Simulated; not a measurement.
Fr I, configuration [Rn] 7s1.

All-electron calculation, non-relativistic Kohn-Sham, PBE, spin-polarised, spherical densities, point nucleus; open shells are filled with parallel spins first (spin-orbit coupling, left out, can overturn this in heavy ions); relativity is left out, which matters for an element this heavy. Program: a radial shooting solver on a logarithmic mesh with Libxc functionals.

Energy parts (hartree):
| part | energy |
|---|---|
| total | -22479.6830 |
| kinetic | 22474.8325 |
| electron-nucleus | -53394.0362 |
| Hartree | 8837.7261 |
| exchange-correlation | -398.2054 |

Orbitals (lengths in bohr, moments of r in powers of bohr; <r^-3> diverges for s and p1/2; r(max) is where P^2 peaks):
| orbital | occ. | eigenvalue (hartree) | r(max) | <r^-3> |
|---|---|---|---|---|
| 1s up | 1 | -3285.345 | 0.01154 | - |
| 1s down | 1 | -3285.345 | 0.01154 | - |
| 2s up | 1 | -562.0039 | 0.06256 | - |
| 2s down | 1 | -562.0038 | 0.06256 | - |
| 2p up | 3 | -542.5345 | 0.04845 | 23610 |
| 2p down | 3 | -542.5344 | 0.04845 | 23610 |
| 3s up | 1 | -138.0190 | 0.1698 | - |
| 3s down | 1 | -138.0190 | 0.1698 | - |
| 3p up | 3 | -128.6250 | 0.1593 | 5271 |
| 3p down | 3 | -128.6249 | 0.1593 | 5271 |
| 3d up | 5 | -111.0840 | 0.1245 | 952.2 |
| 3d down | 5 | -111.0840 | 0.1245 | 952.2 |
| 4s up | 1 | -32.90794 | 0.3734 | - |
| 4s down | 1 | -32.90785 | 0.3734 | - |
| 4p up | 3 | -28.67493 | 0.3708 | 1315 |
| 4p down | 3 | -28.67485 | 0.3708 | 1315 |
| 4d up | 5 | -20.81828 | 0.3597 | 215.2 |
| 4d down | 5 | -20.81819 | 0.3597 | 215.2 |
| 4f up | 7 | -10.03812 | 0.3105 | 52.63 |
| 4f down | 7 | -10.03803 | 0.3105 | 52.63 |
| 5s up | 1 | -6.51438 | 0.7880 | - |
| 5s down | 1 | -6.51417 | 0.7880 | - |
| 5p up | 3 | -4.97461 | 0.8190 | 282.3 |
| 5p down | 3 | -4.97437 | 0.8190 | 282.3 |
| 5d up | 5 | -2.35796 | 0.9035 | 35.98 |
| 5d down | 5 | -2.35757 | 0.9035 | 35.98 |
| 6s up | 1 | -0.83531 | 1.780 | - |
| 6s down | 1 | -0.83376 | 1.779 | - |
| 6p up | 3 | -0.46262 | 2.003 | 36.38 |
| 6p down | 3 | -0.45984 | 2.002 | 36.68 |
| 7s up | 1 | -0.07760 | 5.291 | - |

The highest occupied level is 7s up at -2.111 eV. For comparison, the ionisation energy in NIST's Atomic Spectra Database is 4.073 eV (measured). In exact Kohn-Sham theory the highest level is minus the ionisation energy, but local and semilocal functionals leave it too shallow, through self-interaction and a potential that decays too fast; potentials with the right tail come closer. The spin density at the nucleus is 3.930 e/bohr^3 (1s 0.010, 2s 0.003, 3s 0.001, 4s -0.001, 5s -0.004, 6s -0.123, 7s 4.045). Virial ratio -V/T = 2.00022. The density falls to 0.001 e/bohr^3 at r = 4.86 bohr. Spin moment in Bohr magnetons: 1. The electron density at the nucleus is 4.743e+05 e/bohr^3. Summed over all electrons, <r^2> = 112.0 bohr^2, which gives a Langevin (diamagnetic) susceptibility term of -88.7 x 10^-6 cm^3/mol.

Run time: the run behind this took 0.28 s (wall time) on one thread (processor not recorded).
